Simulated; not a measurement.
Diatomic AsF, multiplicity 3 (the spin of the measured ground state). No spin–orbit coupling. As is treated without relativity.

D_e counts from the fitted minimum to each atom's lowest state at the same level, without counterpoise.

Correlated levels freeze the inner cores; with def2 sets outer-core shells near the valence are correlated too.

The values were computed with an electronic-structure code (Gaussian orbitals). Values without a source in brackets are computed.

```json
[
 {"level": "SVWN5/def2-TZVPP", "bond energy D_e (kcal/mol)": "127.18"},
 {"level": "PBE/def2-TZVPP", "bond energy D_e (kcal/mol)": "106.63"},
 {"level": "PBE0/def2-TZVPP", "bond energy D_e (kcal/mol)": "96.80"},
 {"level": "wB97M-V/def2-TZVPP", "bond energy D_e (kcal/mol)": "99.05"},
 {"level": "B2PLYP/def2-TZVPP", "bond energy D_e (kcal/mol)": "98.12"},
 {"level": "CCSD/def2-TZVPP", "bond energy D_e (kcal/mol)": "?"},
 {"level": "CCSD/def2-QZVPP", "bond energy D_e (kcal/mol)": "91.56"},
 {"level": "CCSD(T)/def2-TZVPP", "bond energy D_e (kcal/mol)": "91.02"},
 {"level": "CCSD(T)/def2-QZVPP", "bond energy D_e (kcal/mol)": "95.45"}
]
```

Q: What belongs in the gaps?

A: 
- CCSD/def2-TZVPP, bond energy D_e (kcal/mol): 87.50

The program is a code for electronic structure.
